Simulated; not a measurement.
The numbers below are computed, except where a source is named.
Species: Mn+. Configuration: [Ar] 3d5 4s1 (the NIST ground configuration).

Code: a radial shooting solver on a logarithmic mesh with Libxc functionals. Model: Dirac Kohn-Sham, PBE, spin-unpolarised, spherical densities, point nucleus; open shells fill j = l - 1/2 first.

Energy parts (hartree):
| part | energy |
|---|---|
| total | -1158.01523 |
| kinetic | 1172.88715 |
| electron-nucleus | -2759.57152 |
| Hartree | 480.44705 |
| exchange-correlation | -51.77791 |

Orbitals (lengths in bohr, moments of r in powers of bohr):
\begin{tabular}{lrrrr}
orbital & occ. & eigenvalue (hartree) & <r^2> & small-component weight \\ \hline
1s1/2 & 2 & -236.5346 & 0.004988 & 8.07e-03 \\
2s1/2 & 2 & -27.62669 & 0.09216 & 1.46e-03 \\
2p1/2 & 2 & -23.70329 & 0.07398 & 1.45e-03 \\
2p3/2 & 4 & -23.31995 & 0.07564 & 1.43e-03 \\
3s1/2 & 2 & -3.45590 & 0.8381 & 3.14e-04 \\
3p1/2 & 2 & -2.33815 & 0.9528 & 2.76e-04 \\
3p3/2 & 4 & -2.29157 & 0.9721 & 2.72e-04 \\
3d3/2 & 4 & -0.54926 & 1.854 & 1.68e-04 \\
3d5/2 & 1 & -0.54485 & 1.872 & 1.67e-04 \\
4s1/2 & 1 & -0.43626 & 9.026 & 3.59e-05 \\
\end{tabular}

The highest occupied level is 4s1/2 at -11.871 eV. The density falls to 0.001 e/bohr^3 at r = 3.95 bohr. Summed over all electrons, <r^2> = 26.43 bohr^2, which gives a Langevin (diamagnetic) susceptibility term of -20.9 x 10^-6 cm^3/mol. For comparison, the ionisation energy in NIST's Atomic Spectra Database is 15.640 eV (measured). In exact Kohn-Sham theory the highest level is minus the ionisation energy, but local and semilocal functionals leave it too shallow, through self-interaction and a potential that decays too fast; potentials with the right tail come closer.

Beside tabulated values, note that spin-unpolarised runs miss the spin-polarisation part of the exchange energy of open shells.

Timing: the calculation behind this needed 0.14 s (wall time) on one thread of Arm Neoverse N1. The host was shared with other jobs.
